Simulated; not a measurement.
## Cost against result

Saddle point of C₂H₈AlNO, closed shell (C₂H₈AlNO ([CH3][N]([CH3])[AlH][OH]) → AlHO ([O][AlH]) + C₂H₇N (CNC) (still joined by a long Al–N bond); bonds formed: N2–H6; bonds broken: O5–H6; bonds weakened to dative contacts: Al1–N2), PBE0-D4/def2-TZVP structure:

Al1  (1.348, 0.041, 1.404)
N2  (-0.075, 0.001, 0.084)
C3  (-0.401, -1.228, -0.621)
C4  (-0.415, 1.192, -0.677)
O5  (0.127, 0.059, 2.511)
H6  (-0.464, 0.025, 1.238)
H7  (2.890, 0.045, 1.093)
H8  (-0.241, -2.087, 0.036)
H9  (0.216, -1.356, -1.517)
H10  (-1.452, -1.232, -0.929)
H11  (-0.266, 2.082, -0.061)
H12  (0.200, 1.286, -1.578)
H13  (-1.467, 1.170, -0.984)
(Å)

Barriers are electronic and count from the start structure reached by relaxing down the imaginary mode.

Program: an electronic-structure code. Basis: as named in each row. Cores are frozen in the correlated methods. B3LYP uses VWN-RPA correlation. Extrapolation: Hartree–Fock as exp(−7.88 √X), correlation as X^−2.97.

Times are rough, for one single point on 8 threads of a shared host (Oxide Virtual Turin-like).

The estimate by CCSD(T) at an estimated basis limit (MP2 extrapolated from triple and quadruple zeta, plus CCSD(T) − MP2 in triple zeta) is 210.1 kJ/mol.

```csv
method,basis,time (s),barrier (kJ/mol),method less estimate
HF,STO-3G,under 1,365.6,155.5
PBE-D4,STO-3G,under 1,141.2,-68.9
SPW92,def2-SVP,under 1,159.1,-51.0
B3LYP-D4,6-31G,under 1,195.9,-14.2
PBE-D4,def2-SVP,1,171.3,-38.8
PBE0-D4,def2-SVP,1,198.1,-12.0
SPW92,def2-TZVPP,1,167.3,-42.8
PBE-D4,def2-TZVPP,2,178.5,-31.6
BLYP-D4,def2-TZVPP,2,187.0,-23.1
BHLYP-D4,def2-TZVPP,2,232.0,21.9
PBE0-D4,def2-TZVPP,2,202.0,-8.1
B3LYP-D4,def2-TZVPP,2,205.7,-4.4
CAM-B3LYP-D4,def2-TZVPP,2,212.0,2.0
wB97M-V,def2-SVP,3,207.5,-2.6
r2SCAN-D4,def2-TZVPP,3,196.3,-13.8
r2SCAN0-D4,def2-TZVPP,3,212.8,2.8
PBE-QIDH,def2-TZVPP,4,210.8,0.7
CCSD(T),def2-SVP,4,210.9,0.8
wB97M-V,def2-TZVPP,4,211.0,0.9
B2PLYP,def2-TZVPP,4,205.4,-4.7
wB97X-V,def2-TZVPP,4,212.5,2.4
B97M-V,def2-TZVPP,4,214.9,4.8
RPA on PBE,def2-TZVPP,6,203.1,-7.0
MP2,def2-QZVPP,16,201.6,-8.5
CCSD(T),def2-TZVPP,69,210.2,0.1
```

All methods are single points on the PBE0-D4 structures.

The T1 diagnostic stays at or below 0.020.

Labels in which every atom is bracketed show which atoms are joined, not bond orders.
